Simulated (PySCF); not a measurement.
**Predicted spectroscopic data**

- coordinates at the GFN2-xTB level
- GIAO PBE0/pcSseg-1 shieldings
- code: PySCF 2.14
- in vacuum, one averaged value for each set of equivalent atoms, one conformer, non-relativistic Hamiltonian

References, each an isolated molecule treated in the same way: TMS for ¹H (σref 31.72) and ¹³C (σref 186.93). Splittings of carbon signals by F and P are missing where no couplings were computed. Where no couplings were computed, multiplicities follow the n + 1 count of equivalent neighbours, and m marks all less simple cases (inequivalent or close neighbours, rings, F or P nearby). Shifts are as computed. Against solution values, carbons near 30 ppm lie about +3 ppm off and those near 130 ppm about +5 ppm. Of 1211 compounds with measured shifts, 218 miss one by over three times the rms of a fit or turn the order of signals round; such compounds aren't used in these exercises. OH and NH positions are gas-phase values without hydrogen bonding to other molecules.

**1.** `InChI=1S/C4H7N2P/c1-2-4-6-5-3-7-4/h3H,2H2,1H3,(H,5,6)`. ¹H NMR (400 MHz, computed): δ 10.19 (br s, 1H), 8.68 (m, 1H), 3.10 (m, 2H), 1.35 (t, 3H). ¹³C{¹H} NMR (computed): δ 186.5 (C), 167.8 (CH), 26.9 (CH2), 23.0 (CH3).

**2.** `C#Cc1ccc(C(C)=O)pc1`, C9H7OP. ¹H NMR (400 MHz, computed): δ 9.62 (m, 1H), 8.33 (m, 1H), 7.95 (m, 1H), 3.12 (s, 1H), 2.65 (s, 3H). ¹³C{¹H} NMR (computed): δ 201.4 (C), 174.8 (CH), 173.6 (C), 139.0 (CH), 138.9 (CH), 133.8 (C), 92.0 (CH), 89.9 (C), 26.6 (CH3).

Run times: of two timed runs behind this (PBE0/pcSseg-1 NMR shielding; inputs of 14 to 18 atoms), the shorter took 67 s of wall time and the longer 2.3 min, on one thread (processor not recorded).
